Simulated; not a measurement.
Reactions of C2H7InOS, SMILES `C[CH2][In]([OH])[SH]`.

Isolated molecules relaxed with PBE0-D4/def2-TZVP; ΔE leaves out vibrations. CCSD(T)/CBS adds triple-zeta CCSD(T) − MP2 to the extrapolated MP2 energy (def2 sets, frozen cores). This one scheme is used for every species. Functionals use def2-TZVPP. B3LYP here is the variant with VWN-RPA as its local correlation; programs differ in this. Elements past krypton have def2 core potentials. For Br, In, Sn outer-core shells are correlated without core-valence functions, which leaves a few kJ/mol of doubt a bond. Scalar relativity is left out up to krypton. Each species was taken in one conformer, which may not be the lowest. Close contacts that the SMILES don't draw, and that count in the energies: S···B 2.35 Å in `CB(C)CS`.

```json
{"reaction": "`C[CH2][In]([OH])[SH]` + `NBS` → `C[CH2][In]([NH2])[SH]` + `OBS`", "ωB97M-V (kcal/mol)": "4.0", "B3LYP-D4 (kcal/mol)": "4.7", "PBE0-D4 (kcal/mol)": "4.4", "ωB97X-V (kcal/mol)": "4.2", "CCSD(T)/CBS(def2) (kcal/mol)": "3.9"}
{"reaction": "`C[CH2][In]([OH])[SH]` + `[F][Sn][Br]` → `[OH][In]([SH])[Br]` + `C[CH2][Sn][F]`", "ωB97M-V (kcal/mol)": "8.2", "B3LYP-D4 (kcal/mol)": "9.6", "PBE0-D4 (kcal/mol)": "8.8", "ωB97X-V (kcal/mol)": "7.9", "CCSD(T)/CBS(def2) (kcal/mol)": "8.7"}
{"reaction": "`C[CH2][In]([OH])[SH]` + H₂S → `[OH][InH][SH]` + `CCS`", "ωB97M-V (kcal/mol)": "5.0", "B3LYP-D4 (kcal/mol)": "5.5", "PBE0-D4 (kcal/mol)": "4.9", "ωB97X-V (kcal/mol)": "4.5", "CCSD(T)/CBS(def2) (kcal/mol)": "7.1"}
{"reaction": "`C[CH2][In]([OH])[SH]` + `CC(C)CC(=O)O` → `C[CH](C)[In]([OH])[SH]` + `CCCC(=O)O`", "ωB97M-V (kcal/mol)": "3.0", "B3LYP-D4 (kcal/mol)": "2.2", "PBE0-D4 (kcal/mol)": "2.5", "ωB97X-V (kcal/mol)": "2.9", "CCSD(T)/CBS(def2) (kcal/mol)": "2.4"}
{"reaction": "`C[CH2][In]([OH])[SH]` + `CB(C)C` → `C[CH2][InH][OH]` + `CB(C)CS`", "ωB97M-V (kcal/mol)": "33.6", "B3LYP-D4 (kcal/mol)": "34.5", "PBE0-D4 (kcal/mol)": "33.4", "ωB97X-V (kcal/mol)": "34.0", "CCSD(T)/CBS(def2) (kcal/mol)": "34.9"}
```

Largest T1 diagnostic: 0.016, for `[OH][InH][SH]`.

Wall times of runs on species here (3 to 17 atoms): PBE0-D4/def2-TZVPP single point (16 runs), 0.25 to 13 s each on 2 to 4 threads, plus one NVIDIA H100 GPU for 5 of the runs; B97M-V/def2-TZVPP single point (8 runs), 0.55 to 7.5 s each on 2 to 4 threads; CCSD(T)/def2-TZVPP single point (16 runs), 0.3 s to 3.3 min each on 2 to 4 threads, plus one NVIDIA H100 GPU for 7 of the runs; PBE0-D4/def2-TZVP vibrational analysis (8 runs), 2.9 to 96 s each on 2 to 4 threads. They ran on various AMD EPYC, Arm Neoverse and Intel Xeon processors (where recorded). Some hosts and some GPUs were shared, so the times are rough. The program was a development build.
